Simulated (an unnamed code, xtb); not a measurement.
CCl2SiSn+: where a starting geometry ends

The starting geometry of this gas-phase doublet has its atoms placed at random.

```xyz
5

C     0.3995   -0.4703   -0.6782
Cl   -1.0402   -0.6726   -1.5246
Cl    0.9127    1.0875    0.7377
Si   -0.6826   -0.6748    1.4417
Sn   -1.2078    0.9599    0.0221
```

One run relaxed it with r2SCAN-D4/def2-SVP. What is a likely outcome?

It ends as a structure with Cl3 bridging Sn5 and Si4, given below by its coordinates. Distances that change by over a tenth: C1–Cl3 (2.17 → 3.05 Å), Cl3–Sn5 (2.24 → 2.66 Å), Si4–Sn5 (2.23 → 3.12 Å). Contacts that open: Cl2–Sn5 (2.26 → 3.42 Å). Contacts that close: C1–Si4 (2.39 → 1.80 Å), Cl3–Si4 (2.48 → 2.23 Å).

The energy falls by 8.25 eV over 16 steps:

| step | E − E(last) (eV) |
| --- | --- |
| 1 | 8.247 |
| 3 | 2.599 |
| 4 | 2.097 |
| 6 | 0.803 |
| 8 | 0.210 |
| 9 | 0.156 |
| 11 | 0.025 |
| 13 | 0.002 |
| 14 | 0.001 |
| 16 | 0.000 |

Final geometry (Å):

```yaml
atoms:
  - { symbol: C, position_ang: [-0.5159, -0.4294, -0.5611] }
  - { symbol: Cl, position_ang: [-1.1437, -1.4263, -1.7647] }
  - { symbol: Cl, position_ang: [0.7126, 1.2629, 1.6632] }
  - { symbol: Si, position_ang: [0.3950, -0.8274, 0.9385] }
  - { symbol: Sn, position_ang: [-1.0664, 1.6499, -0.2772] }
```

From the same start GFN2-xTB ends elsewhere, differing in Cl2–Sn5 (2.92 against 3.42 Å here), Cl3–Si4 (4.92 against 2.23 Å here).

From so rough a start the end depends on the optimiser's path, so another program may land elsewhere. The end wasn't checked by frequencies. Open shells are spin-unrestricted. Atoms past krypton carry core potentials, without spin–orbit terms. Run with the unnamed code, 2.7 min on 2 threads of Intel(R) Xeon(R) Platinum 8375C CPU @ 2.90GHz (Ice Lake), with other jobs on the host.
